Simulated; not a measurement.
Reactions of ClFH₅NO₂Si₂, SMILES `O[Si](O)(F)N[SiH2]Cl`.

Gas-phase electronic energies from the program, PBE0-D4/def2-TZVP geometries. CBS: MP2 limit from def2 TZ/QZ plus the TZ coupled-cluster correction, frozen cores. This one scheme is used for every species. DFT in def2-TZVPP. B3LYP here is the variant with VWN-RPA as its local correlation; programs differ in this. Open shells (•) are unrestricted, without spin–orbit coupling. Each species was taken in one conformer, which may not be the lowest.

| reaction | r2SCAN-D4 (kcal/mol) | B3LYP-D4 (kcal/mol) |
| --- | --- | --- |
| `O[Si](O)(F)N[SiH2]Cl` + `C=C[SiH2][SiH2]O` → `C=C[SiH2][Si](O)(O)F` + `O[SiH2]N[SiH2]Cl` | 2.6 | 1.8 |
| `O[Si](O)(F)N[SiH2]Cl` + `NCF` → `FCN[SiH2]Cl` + `N[Si](O)(O)F` | 4.4 | 4.5 |
| `O[Si](O)(F)N[SiH2]Cl` + `CO[SiH2]F` → `CO[SiH2]Cl` + `O[Si](O)(F)N[SiH2]F` | 0.0 | 0.2 |
| `O[Si](O)(F)N[SiH2]Cl` + `F[SiH](F)[SiH](Cl)Cl` → `O[SiH](O)N[SiH2]Cl` + `F[Si](F)(F)[SiH](Cl)Cl` | 1.3 | 1.5 |
| `O[Si](O)(F)N[SiH2]Cl` + `CCl` → `O[Si](O)(F)Cl` + `CN[SiH2]Cl` | -2.3 | -1.4 |
| `O[Si](O)(F)N[SiH2]Cl` + `F[SiH2]S[SiH](F)F` → `F[SiH](F)S[SiH2]Cl` + `O[Si](O)(F)N[SiH2]F` | -0.6 | -0.7 |
| `O[Si](O)(F)N[SiH2]Cl` + `C[SiH2]F` → `O[Si](O)(F)F` + `C[SiH2]N[SiH2]Cl` | 1.2 | 1.8 |
| `O[Si](O)(F)N[SiH2]Cl` → `N[Si](O)(O)F` + `[SiH]Cl` | 66.9 | 61.9 |
| `O[Si](O)(F)N[SiH2]Cl` → `[NH][SiH2]Cl`• + `O[Si](O)F`• | 121.5 | 124.1 |
| `O[Si](O)(F)N[SiH2]Cl` + `CO[SiH2]CF` → `O[Si](O)(F)CF` + `CO[SiH2]N[SiH2]Cl` | 0.6 | 0.2 |

(1) Give the CCSD(T)/CBS values in the same order. (An estimate is asked.)

Largest T1 diagnostic: 0.014, for `O[Si](O)F`•.

Answers

(1) The calculation gave: 1.9, 3.9, 0.0, 1.4, -1.5, -1.0, 0.8, 63.6, 131.0, 0.2 kcal/mol.

Wall-clock times of runs on species here (3 to 14 atoms): PBE0-D4/def2-TZVPP single point (27 runs), 0.91 to 12 s each on 2 to 4 threads, plus one NVIDIA H100 GPU for 6 of the runs; PBE0-D4/def2-TZVP vibrational analysis (17 runs), 11 s to 4.1 min each on 2 to 4 threads, plus one NVIDIA H100 GPU for one of the runs. They ran on various AMD EPYC, Arm Neoverse and Intel Xeon processors (where recorded). Some hosts and some GPUs were shared, and the program was a development build.
